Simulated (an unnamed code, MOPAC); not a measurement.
Si29H34(Br)2 nanodot, groups spread as far apart as possible, neutral singlet in the gas phase. 

Z-matrix (Å, degrees):
```
Si
Si 1 2.3523
Si 1 2.3523 2 109.90
Si 1 2.3524 2 109.69 3 -120.67
Si 1 2.3524 2 109.69 4 -118.65
Si 5 2.3527 1 107.83 2 -60.40
Br 6 2.2758 5 107.22 1 -180.00
Si 4 2.3527 1 107.83 2 60.40
Br 8 2.2758 4 107.22 1 180.00
Si 6 2.3564 7 108.96 5 123.73
H 10 1.5016 6 112.07 7 -49.75
H 10 1.5094 11 108.45 6 -117.81
Si 8 2.3564 9 108.96 4 -123.73
H 13 1.5016 8 112.07 9 49.75
H 13 1.5094 14 108.45 8 117.81
Si 6 2.3564 7 108.96 5 -123.72
H 16 1.5016 6 112.07 7 49.75
H 16 1.5094 17 108.45 6 117.81
Si 8 2.3564 9 108.96 4 123.73
H 19 1.5016 8 112.07 9 -49.75
H 19 1.5094 20 108.45 8 -117.81
Si 5 2.3574 1 110.16 2 -179.71
H 22 1.5101 5 108.70 1 179.61
Si 4 2.3574 1 110.16 2 -58.91
H 24 1.5101 4 108.70 1 179.61
Si 5 2.3574 1 110.16 2 58.91
H 26 1.5101 5 108.70 1 -179.61
Si 4 2.3574 1 110.16 2 179.71
H 28 1.5101 4 108.70 1 -179.61
Si 2 2.3587 1 109.55 3 180.00
H 30 1.5119 2 108.53 1 -180.00
Si 3 2.3587 1 109.55 2 180.00
H 32 1.5119 3 108.53 1 180.00
Si 2 2.3591 1 109.39 3 -59.81
H 34 1.5118 2 108.98 1 179.77
Si 3 2.3591 1 109.39 2 -59.81
H 36 1.5118 3 108.98 1 179.77
Si 3 2.3591 1 109.39 2 59.81
H 38 1.5118 3 108.98 1 -179.77
Si 2 2.3591 1 109.39 3 59.81
H 40 1.5118 2 108.98 1 -179.77
Si 22 2.3591 23 110.31 5 124.00
H 42 1.5030 22 112.54 23 -49.83
H 42 1.5104 43 107.95 17 -179.22
Si 26 2.3591 27 110.31 5 -124.00
H 45 1.5030 26 112.54 27 49.83
H 45 1.5104 46 107.95 11 179.22
Si 28 2.3591 29 110.31 4 -124.00
H 48 1.5030 28 112.54 29 49.83
H 48 1.5104 49 107.95 20 179.22
Si 24 2.3591 25 110.31 4 124.00
H 51 1.5030 24 112.54 25 -49.83
H 51 1.5104 52 107.95 14 -179.22
Si 34 2.3601 35 109.75 2 123.94
H 54 1.5032 34 112.37 35 -50.13
H 54 1.5104 55 107.98 38 118.15
Si 40 2.3601 41 109.75 2 -123.94
H 57 1.5032 40 112.37 41 50.13
H 57 1.5104 58 107.98 55 -180.00
Si 22 2.3608 23 110.02 5 -122.90
H 60 1.5033 22 112.37 23 49.45
H 60 1.5105 61 107.94 22 118.02
Si 24 2.3608 25 110.02 4 -122.90
H 63 1.5033 24 112.37 25 49.45
H 63 1.5105 64 107.94 61 180.00
```
Charge 0, spin multiplicity 1.

All levels are single points at this geometry (PBE-D3(BJ)/def2-SVP); Pople sets use spherical d functions. Orbital energies aren't observables, and empty levels follow the basis.

```json
[
 {"level": "PBE-D3(BJ)/def2-SVP in the unnamed code", "HOMO (eV)": "-6.17", "LUMO (eV)": "-2.70", "gap (eV)": "3.46", "dipole (D)": "1.13", "vertical IE, Delta-SCF (eV)": "7.54"},
 {"level": "PBE0-D3(BJ)/def2-SVP in the unnamed code", "HOMO (eV)": "-7.17", "LUMO (eV)": "-2.10", "gap (eV)": "5.08", "dipole (D)": "1.33", "vertical IE, Delta-SCF (eV)": "–"},
 {"level": "AM1 in MOPAC", "HOMO (eV)": "-9.73", "LUMO (eV)": "-2.08", "gap (eV)": "7.65", "dipole (D)": "1.72", "vertical IE, Delta-SCF (eV)": "–"},
 {"level": "PM3 in MOPAC", "HOMO (eV)": "-8.59", "LUMO (eV)": "-3.07", "gap (eV)": "5.52", "dipole (D)": "2.98", "vertical IE, Delta-SCF (eV)": "–"},
 {"level": "PM6 in MOPAC", "HOMO (eV)": "-8.52", "LUMO (eV)": "-2.81", "gap (eV)": "5.71", "dipole (D)": "1.75", "vertical IE, Delta-SCF (eV)": "–"},
 {"level": "PM7 in MOPAC", "HOMO (eV)": "-9.38", "LUMO (eV)": "-1.03", "gap (eV)": "8.35", "dipole (D)": "2.21", "vertical IE, Delta-SCF (eV)": "–"}
]
```

The unnamed code is a first-principles code.
